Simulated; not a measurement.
Hs V, 104 electrons, occupied as [Rn] 5f14 7s(up 0.5, down 0.5) 6d(up 1.75, down 1.25) (fractional occupations, a model configuration).

Method: scalar-relativistic Kohn-Sham, SCAN, spin-polarised, spherical densities, finite nucleus; meta-GGA in the generalised Kohn-Sham scheme; Fermi nuclear charge, rms radius 5.97 fm (estimated from 0.836 A^(1/3) + 0.57 fm); computed with a radial shooting solver on a logarithmic mesh with Libxc functionals.

Energy parts (eV):
| part | energy |
|---|---|
| total | -1157242.11 |
| kinetic | 1486444.61 |
| electron-nucleus | -3038910.71 |
| Hartree | 412527.96 |
| exchange-correlation | -17303.97 |

Orbitals (lengths in bohr, moments of r in powers of bohr; r(max) is where P^2 peaks; r(90%) holds 90 % of the orbital's charge):
| orbital | occ. | eigenvalue (eV) | r(90%) | r(max) | <r^2> | <1/r> |
|---|---|---|---|---|---|---|
| 1s up | 1 | -174340.1 | 0.0199 | 0.005801 | 0.0001598 | 170.6 |
| 1s down | 1 | -174340.1 | 0.0199 | 0.005801 | 0.0001598 | 170.6 |
| 2s up | 1 | -34941.67 | 0.0696 | 0.03680 | 0.002332 | 40.34 |
| 2s down | 1 | -34941.66 | 0.0696 | 0.03680 | 0.002332 | 40.34 |
| 2p up | 3 | -26926.99 | 0.0717 | 0.03346 | 0.002340 | 29.85 |
| 2p down | 3 | -26926.97 | 0.0717 | 0.03346 | 0.002340 | 29.85 |
| 3s up | 1 | -9315.421 | 0.169 | 0.1059 | 0.01509 | 14.51 |
| 3s down | 1 | -9315.416 | 0.169 | 0.1059 | 0.01509 | 14.51 |
| 3p up | 3 | -7159.460 | 0.185 | 0.1132 | 0.01763 | 11.66 |
| 3p down | 3 | -7159.453 | 0.185 | 0.1132 | 0.01763 | 11.66 |
| 3d up | 5 | -5742.132 | 0.175 | 0.09364 | 0.01499 | 10.55 |
| 3d down | 5 | -5742.120 | 0.175 | 0.09364 | 0.01499 | 10.55 |
| 4s up | 1 | -2642.450 | 0.350 | 0.2348 | 0.06766 | 6.346 |
| 4s down | 1 | -2642.430 | 0.350 | 0.2348 | 0.06766 | 6.346 |
| 4p up | 3 | -1942.488 | 0.391 | 0.2594 | 0.08378 | 5.275 |
| 4p down | 3 | -1942.474 | 0.391 | 0.2594 | 0.08378 | 5.275 |
| 4d up | 5 | -1400.116 | 0.413 | 0.2621 | 0.09049 | 4.730 |
| 4d down | 5 | -1400.098 | 0.413 | 0.2621 | 0.09049 | 4.730 |
| 4f up | 7 | -882.4289 | 0.408 | 0.2222 | 0.08294 | 4.375 |
| 4f down | 7 | -882.4101 | 0.408 | 0.2222 | 0.08294 | 4.375 |
| 5s up | 1 | -689.9584 | 0.686 | 0.4709 | 0.2665 | 2.975 |
| 5s down | 1 | -689.9006 | 0.686 | 0.4709 | 0.2665 | 2.975 |
| 5p up | 3 | -460.9506 | 0.791 | 0.5351 | 0.3510 | 2.476 |
| 5p down | 3 | -460.9139 | 0.791 | 0.5352 | 0.3511 | 2.475 |
| 5d up | 5 | -266.8476 | 0.916 | 0.5897 | 0.4570 | 2.108 |
| 5d down | 5 | -266.8194 | 0.916 | 0.5897 | 0.4570 | 2.108 |
| 6s up | 1 | -149.2582 | 1.45 | 0.9559 | 1.175 | 1.315 |
| 6s down | 1 | -149.1068 | 1.45 | 0.9557 | 1.175 | 1.316 |
| 6p up | 3 | -91.9117 | 1.82 | 1.157 | 1.828 | 1.015 |
| 6p down | 3 | -91.6859 | 1.82 | 1.157 | 1.825 | 1.015 |
| 5f up | 7 | -88.9004 | 1.22 | 0.6676 | 0.7441 | 1.635 |
| 5f down | 7 | -88.8195 | 1.21 | 0.6675 | 0.7427 | 1.637 |
| 6d up | 1.75 | -46.5318 | 2.52 | 1.507 | 3.373 | 0.7298 |
| 6d down | 1.25 | -46.1661 | 2.52 | 1.505 | 3.368 | 0.7312 |
| 7s up | 0.5 | -44.2109 | 3.16 | 2.085 | 5.590 | 0.5734 |
| 7s down | 0.5 | -43.7449 | 3.17 | 2.091 | 5.628 | 0.5726 |

The highest occupied level is 7s down at -43.745 eV. Summed over all electrons, <r^2> = 49.66 bohr^2, which gives a Langevin (diamagnetic) susceptibility term of -39.3 x 10^-6 cm^3/mol. The density falls to 0.001 e/bohr^3 at r = 3.56 bohr. The electron density at the nucleus is 2.819e+07 e/bohr^3 (large components only). Spin moment in Bohr magnetons: 0.5. The spin density at the nucleus is -13.86 e/bohr^3 (1s -0.24, 2s -0.38, 3s 0.22, 4s 2.12, 5s 1.44, 6s -15.56, 7s -1.46).

The run behind this took 0.37 s on one thread (processor not recorded).
